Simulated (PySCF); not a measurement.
B3LYP has the VWN-RPA correlation part, as in Gaussian. 

Cartesian coordinates (Å):
```xyz
12

Y      0.0614    -0.1571     0.0540
O      0.1088    -0.4119    -1.9444
C      0.1189    -0.6379    -3.3264
H     -0.3492    -1.6113    -3.5784
H      1.1562    -0.6512    -3.7179
H     -0.4343     0.1581    -3.8648
O      0.1681    -1.8013     1.2143
C      0.2129    -2.9484     2.0164
H      0.0234    -2.7007     3.0805
H      1.2052    -3.4391     1.9530
H     -0.5487    -3.6887     1.6974
Br    -0.2460     2.2685     1.1237
```
Charge 0, spin multiplicity 1.

Question: Give the LUMO, HOMO, HOMO–LUMO gap, total energy, charge on the central atom (Mulliken) and dipole moment at the level PySCF 2.14.0 with B3LYP-D3(BJ)/def2-TZVP // TPSS-D3(BJ)/def2-SVP.

Answer: 
```json
{
  "LUMO": "-2.28 eV",
  "HOMO": "-7.35 eV",
  "HOMO–LUMO gap": "5.08 eV",
  "total_energy": "-2843.1113 Ha",
  "charge on the central atom (Mulliken)": "1.41 e",
  "dipole_moment": "3.59 D"
}
```
